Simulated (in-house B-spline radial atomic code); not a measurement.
Inner levels of actinium as electrons are removed. A shift is the extra binding of the orbital against the neutral atom ([Rn] 6d1 7s2). The density at the nucleus is averaged over the nuclear charge. Computed with an all-electron radial atomic-structure program (B-spline basis): Dirac-Hartree-Fock, average of the configuration, finite nuclei.

```csv
ion,configuration,shift of 4p1/2 (eV),shift of 2s1/2 (eV),shift of 3d3/2 (eV),radius of 4p1/2 (bohr),radius of 2s1/2 (bohr),radius of 3d3/2 (bohr),Σ<r²> (bohr²),change of density at nucleus (bohr⁻³)
Ac21+,[Xe] 4f14,455.72,477.67,468.88,0.33536,0.059421,0.14104,10.192,195.05
Ac22+,[Kr] 4d10 4f14 5s2 5p5,492.06,517.54,507.34,0.3355,0.059419,0.14102,9.4956,346.33
Ac23+,[Kr] 4d10 4f14 5s2 5p4,528.89,558.07,546.39,0.33533,0.059417,0.141,8.8196,499.45
Ac24+,[Kr] 4d10 4f14 5s2 5p3,566.21,599.27,586.04,0.33514,0.059415,0.14097,8.1631,654.66
Ac25+,[Kr] 4d10 4f14 5s2 5p2,604,641.12,626.27,0.33495,0.059413,0.14095,7.5252,811.52
Ac26+,[Kr] 4d10 4f14 5s2 5p1,642.27,683.63,667.09,0.33474,0.059411,0.14092,6.905,970.31
Ac27+,[Kr] 4d10 4f14 5s2,681,726.78,708.48,0.33452,0.059408,0.14089,6.3017,1130.75
Ac28+,[Kr] 4d10 4f14 5s1,722.4,772.2,752.59,0.3342,0.059407,0.14086,5.785,-4101.21
Ac29+,[Kr] 4d10 4f14,?,?,?,?,?,?,?,?
Ac30+,[Kr] 4d10 4f13,823.79,885.53,864.94,0.33257,0.059409,0.14078,5.0493,-9180.96
Ac31+,[Kr] 4d10 4f12,?,?,?,?,?,?,?,?
Ac32+,[Kr] 4d10 4f11,945.73,1024.72,1004.72,0.32993,0.059413,0.14064,4.6155,-8447.46
Ac33+,[Kr] 4d10 4f10,1008.1,1096.6,1076.79,0.32857,0.059415,0.14057,4.412,-8054
Ac34+,[Kr] 4d10 4f9,1071.39,1170,1150.29,0.3272,0.059417,0.14049,4.2166,-7643.09
Ac35+,[Kr] 4d10 4f8,?,?,?,?,?,?,?,?
Ac36+,[Kr] 4d10 4f7,1200.68,1321.3,1301.54,0.32442,0.059421,0.14032,3.8485,-6767.92
```

Fill in the row of Ac29+.

shift of 4p1/2 (eV): 764.26; shift of 2s1/2 (eV): 818.23; shift of 3d3/2 (eV): 797.25; radius of 4p1/2 (bohr): 0.33386; radius of 2s1/2 (bohr): 0.059407; radius of 3d3/2 (bohr): 0.14083; Σ<r²> (bohr²): 5.2809; change of density at nucleus (bohr⁻³): -9521.21.

Fill in the row of Ac31+.

shift of 4p1/2 (eV): 884.28; shift of 2s1/2 (eV): 954.36; shift of 3d3/2 (eV): 934.1; radius of 4p1/2 (bohr): 0.33126; radius of 2s1/2 (bohr): 0.059411; radius of 3d3/2 (bohr): 0.14071; Σ<r²> (bohr²): 4.8278; change of density at nucleus (bohr⁻³): -8823.04.

Fill in the row of Ac35+.

shift of 4p1/2 (eV): 1135.59; shift of 2s1/2 (eV): 1244.9; shift of 3d3/2 (eV): 1225.21; radius of 4p1/2 (bohr): 0.32582; radius of 2s1/2 (bohr): 0.059419; radius of 3d3/2 (bohr): 0.14041; Σ<r²> (bohr²): 4.0289; change of density at nucleus (bohr⁻³): -7214.33.

Cost: 17 timed runs behind this took 0.69 to 3.4 s of wall time each (median 1 s), on one thread (processor not recorded).
